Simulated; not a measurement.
Results of a calculation; reference values are marked as such.
Species: Cm2+. Configuration: [Rn] 5f7.75 6f0.25 (fractional occupations, a model configuration).

Code: a radial shooting solver on a logarithmic mesh with Libxc functionals. Model: Dirac Kohn-Sham, BLYP, spin-unpolarised, spherical densities, finite nucleus; open shells are shared between the two j in proportion to 2j + 1; Fermi nuclear charge, rms radius 5.8153 fm.

Energy parts (eV):
| part | energy |
|---|---|
| total | -852805.65 |
| kinetic | 1068373.76 |
| electron-nucleus | -2221793.55 |
| Hartree | 314744.96 |
| exchange-correlation | -14130.82 |

Orbitals (lengths in bohr, moments of r in powers of bohr; r(90%) holds 90 % of the orbital's charge):
orbital	occ.	eigenvalue (eV)	r(90%)	<1/r>
1s1/2	2	-128383.5	0.0238	132.4
2s1/2	2	-24386.10	0.0840	33.81
2p1/2	2	-23581.55	0.0724	33.83
2p3/2	4	-18841.36	0.0868	23.95
3s1/2	2	-6250.521	0.204	12.25
3p1/2	2	-5876.612	0.196	12.17
3p3/2	4	-4772.264	0.223	9.547
3d3/2	4	-4177.097	0.199	9.451
3d5/2	6	-3958.547	0.206	8.947
4s1/2	2	-1642.341	0.428	5.256
4p1/2	2	-1470.202	0.429	5.150
4p3/2	4	-1176.110	0.482	4.251
4d3/2	4	-901.6651	0.486	4.075
4d5/2	6	-848.3735	0.502	3.898
4f5/2	6	-486.9482	0.501	3.647
4f7/2	8	-472.5606	0.509	3.580
5s1/2	2	-382.6409	0.866	2.364
5p1/2	2	-313.3575	0.903	2.254
5p3/2	4	-240.0922	1.02	1.914
5d3/2	4	-138.2252	1.15	1.693
5d5/2	6	-127.3112	1.19	1.624
6s1/2	2	-68.0074	1.93	0.9881
6p1/2	2	-47.7094	2.18	0.8751
6p3/2	4	-36.1260	2.56	0.7297
5f5/2	3.32143	-19.4370	2.00	1.086
5f7/2	4.42857	-18.0949	2.08	1.053
7s1/2	0	-16.1869	4.78	0.3751
6d3/2	0	-14.9659	3.96	0.4827
6d5/2	0	-14.2213	4.14	0.4589
7p1/2	0	-12.0806	5.69	0.3160
7p3/2	0	-10.5399	6.41	0.2793
6f5/2	0.107143	-4.9918	9.85	0.1786
6f7/2	0.142857	-4.9663	9.92	0.1781

The highest occupied level is 6f7/2 at -4.966 eV. The configuration is held as typed, so some empty levels lie below it. The electron density at the nucleus is 8.674e+06 e/bohr^3.

Run on one thread of a shared host, so times are rough (Arm Neoverse N1): 0.34 s of CPU time, 0.34 s wall, 17 iterations on 2338 mesh points.
